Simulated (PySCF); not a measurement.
# Computed properties of Al(OH)3(SH2) (AlH5O3S), SMILES S.[Al]([OH])([OH])[OH] (of its parts, which are bonded in the computed structure), neutral, multiplicity 1

Al(OH)3(SH2) (AlH5O3S), SMILES S.[OH][Al]([OH])[OH] (of its parts, which are bonded in the computed structure), neutral, multiplicity 1. Geometry: B3LYP-D3(BJ)/def2-SVP. The structure was generated by enumeration; whether it is a known compound was not checked. The values are those of a single conformer. All values are computed for the isolated molecule unless a solvent is named; none is compared with measurement here.

**Structure.** All 24 harmonic modes at B3LYP-D3(BJ)/def2-SVP (PySCF) are real, so it is a minimum.

**Vibrations.** The strongest infrared lines (harmonic, unscaled, degenerate partners summed) lie at 321 cm⁻¹ (305 km/mol, Al 35 %, H 34 %, O 29 %), 624 cm⁻¹ (203 km/mol, H 71 %, O 27 %), 643 cm⁻¹ (151 km/mol, H 67 %, O 32 %). The softest mode is at 91 cm⁻¹ and the zero-point energy is 36.5 kcal/mol.

**Electronic structure.** CAM-B3LYP/def2-TZVP (PySCF) places the frontier levels at -9.61 and 0.93 eV, a gap of 10.54 eV, and gives a dipole moment of 1.40 D and a mean polarisability of 52.5 bohr³. PBE/def2-TZVP (PySCF) at the same geometry gives -6.48 and -1.19 eV, so its gap is 5.25 eV narrower. An orbital gap is neither the optical nor the fundamental gap.

**Excitations.** TDDFT-M06-2X/def2-SVPD (PySCF) has S1 at 6.79 eV (183 nm, f = 0.000, dark); the most intense of the 10 singlets computed lies at 7.15 eV (f = 0.11). T1 (TDA) is at 6.48 eV. TDDFT-PBE/def2-SVPD (PySCF) puts S1 at 5.50 eV. No vertical singlet excitation falls in the visible range (under 3.1 eV).

**NMR.** GIAO shifts at B3LYP/pcSseg-1 (PySCF) (non-relativistic, atoms alike by connectivity averaged): ¹H from 1.2 to 3.4 ppm against TMS.
